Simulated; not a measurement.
Pulling on the P1–N2 bond in PN (multiplicity 1 held). Energies count from the point at 1.483 Å.


R- and RO- levels are restricted; in cc, def2 and unpolarised 6-31G sets they are followed outwards from rest. Unrestricted levels (U-) break spin symmetry where that is lower. Active spaces are followed from rest. Full CI gives the lowest state of the spin. Of the coupled-cluster curves, these end over 12 kcal/mol above U-CCSD(T), on another limit or by the restricted method's failure: R-CCSDT(Q)/6-31G. Curves can end on different states.

Correlated levels freeze the cores.

Run with Gaussian orbitals. Values without a source in brackets are computed.

Energies in eV.

```
R (Å)  U-HF/6-31G  R-CCSDT(Q)/6-31G  FIC-MRCISD+Q on CASSCF(10,8)/6-31G  FCI/6-31G
-----  ----------  ----------------  ----------------------------------  ---------
1.186        7.22              7.85                                7.85       7.85
1.334        1.86              2.04                                2.04       2.04
1.483        0.00              0.00                                0.00       0.00
1.631       -0.55             -0.29                               -0.28      -0.28
1.779       -0.53              0.18                                0.21       0.21
2.002       -0.25              1.23                                1.33       1.33
2.224       -0.21              2.14                                2.29       2.29
2.595       -0.36              5.91                                3.11       3.11
2.965       -0.45             12.47                                3.35       3.36
3.410       -0.49             18.72                                3.43       3.45
4.003       -0.50             24.62                                3.46       3.48
4.745       -0.50             30.50                                3.47       3.49
5.931       -0.50             39.20                                3.47       3.50
```

Doubts at one or more of the structures used: a spin-contaminated determinant (U-HF/6-31G); a restricted determinant that unrestricted orbitals would lower (R-CCSDT(Q)/6-31G); other coupled-cluster roots lie near (R-CCSDT(Q)/6-31G); T1 above 0.05 (R-CCSDT(Q)/6-31G).
